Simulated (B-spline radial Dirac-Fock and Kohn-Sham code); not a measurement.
**Ionisation of each subshell: Lr⁸²⁺**

System: the Lr⁸²⁺ ion in the configuration [Ar] 3d3; nuclear rms radius 5.9465 fm (A = 266).

The computed values come from an atomic code on a B-spline grid: relaxed Dirac-Fock hole states (ΔSCF) with Breit and QED corrections and a finite nucleus. No correlation. Energies are counted from the vacuum level.

All terms are in eV, carry their sign (relaxation lowers the binding energy) and add up to the binding energy; ⟨r⟩ is the mean radius of the orbital in the initial state.

| subshell | −ε (Koopmans) | relaxation | Gaunt | retardation | QED | binding energy | ⟨r⟩ (bohr) |
| --- | --- | --- | --- | --- | --- | --- | --- |
| K | 161492.2 | -52.20 | -794.89 | 77.15 | -386.62 | 160335.6 | 0.011 |
| L1 | 37424.4 | -13.82 | -103.31 | 8.26 | -70.33 | 37245.1 | 0.047 |
| L2 | 36503.6 | -18.55 | -167.18 | 11.99 | -10.53 | 36319.4 | 0.037 |
| L3 | 29582.4 | -12.67 | -96.15 | 23.93 | -10.64 | 29486.8 | 0.049 |
| M1 | 14369.6 | -1.93 | -25.77 | 2.64 | -18.03 | 14326.5 | 0.118 |
| M2 | 13983.8 | -2.55 | -40.52 | 3.08 | -3.52 | 13940.3 | 0.110 |
| M3 | 12162.0 | -1.65 | -24.01 | 6.73 | -3.63 | 12139.5 | 0.128 |
| M4,5 | 11497.2 | -2.22 | -13.94 | 2.61 | 0.15 | 11483.8 | 0.114 |

For the deepest level, K (1s), the Breit terms make up -0.448 % of the binding energy, QED -0.241 % and orbital relaxation -0.033 %.

Spin-orbit splittings: 2p 6832.5 eV, 3p 1800.8 eV.

Going to the tabulated ground configuration of the next ion removes an electron from M4,5 (3d), computed at 11483.8 eV. NIST lists 11680 ± 170 eV as the ionisation energy of this species (theoretical), +196.20 eV from the computed value. Where a p, d or f shell is open in either ion the computed value averages over both j values and all terms, while the table refers to the lowest levels; that difference holds spin-orbit splitting (largest in heavy or highly charged ions), term energies where several electrons share open shells, and correlation, and it can reach 10 % or more.
